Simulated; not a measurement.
Tetramethylammonium tetrafluoroborate, `C[N+](C)(C)C.F[B-](F)(F)F`. Total charge 0; singlet. Geometry PBE-D4/def2-SVP.

Cartesian coordinates in Å:
```
C 0.159 -1.386 -1.889
N 0.062 -0.504 -0.684
C 0.870 -1.093 0.445
C -1.380 -0.389 -0.256
C 0.598 0.866 -1.015
H -0.207 -2.396 -1.630
H -0.461 -0.960 -2.699
H 1.214 -1.442 -2.214
H 1.908 -1.232 0.092
H 0.838 -0.386 1.297
H 0.425 -2.066 0.722
H -1.943 0.114 -1.063
H -1.773 -1.409 -0.093
H -1.420 0.200 0.681
H 0.025 1.264 -1.872
H 1.666 0.765 -1.281
H 0.471 1.513 -0.126
F -0.769 0.437 2.599
B -0.215 1.735 2.352
F -0.904 2.279 1.223
F -0.313 2.551 3.455
F 1.148 1.538 1.956
```

Question: Estimate the orbital energies around the gap (eV) with HF/STO-3G, PBE-D4/def2-TZVP, r2SCANh-D4/def2-TZVP, PBE0-D4/def2-SVP, PBE0-D4/def2-TZVP.

Answer: 
```
orbital  HF/STO-3G  PBE-D4/def2-TZVP  r2SCANh-D4/def2-TZVP  PBE0-D4/def2-SVP  PBE0-D4/def2-TZVP
 HOMO−9     -11.88            -10.40                -11.38            -11.96             -11.99
 HOMO−8     -11.71            -10.14                -11.20            -11.76             -11.89
 HOMO−7      -8.61             -8.26                 -9.55            -10.03             -10.36
 HOMO−6      -8.61             -8.25                 -9.54            -10.02             -10.35
 HOMO−5      -7.78             -7.79                 -9.01             -9.46              -9.80
 HOMO−4      -7.71             -7.76                 -9.01             -9.46              -9.80
 HOMO−3      -7.71             -7.76                 -8.99             -9.46              -9.75
 HOMO−2      -7.33             -7.04                 -8.33             -8.76              -9.15
 HOMO−1      -7.10             -6.92                 -8.20             -8.64              -9.02
   HOMO      -7.09             -6.91                 -8.20             -8.64              -9.02
   LUMO      11.43             -1.19                 -0.36              0.04              -0.35
 LUMO+1      12.20             -0.18                  0.76              1.33               0.78
 LUMO+2      12.21              0.08                  1.06              1.34               0.96
 LUMO+3      12.47              0.09                  1.07              1.63               0.97
 LUMO+4      15.72              0.38                  1.40              1.97               1.27
 LUMO+5      15.88              0.94                  2.04              2.54               1.81
```

Cost: 5 timed runs behind this (inputs of 22 atoms) took 0.35 to 19 s of wall time each (median 6.5 s), on 4 threads of Arm Neoverse V2. For example: PBE0-D4/def2-SVP single point, 4.7 s; PBE-D4/def2-TZVP single point, 6.5 s; r2SCANh-D4/def2-TZVP single point, 17 s; PBE0-D4/def2-TZVP single point, 19 s. Launch command: `dft run in.yaml --threads 4 --pin off --events-out ev --progress --plain --max-ram 6963MiB`. This isn't a like-for-like benchmark. The hosts were shared, and the program was a development build.
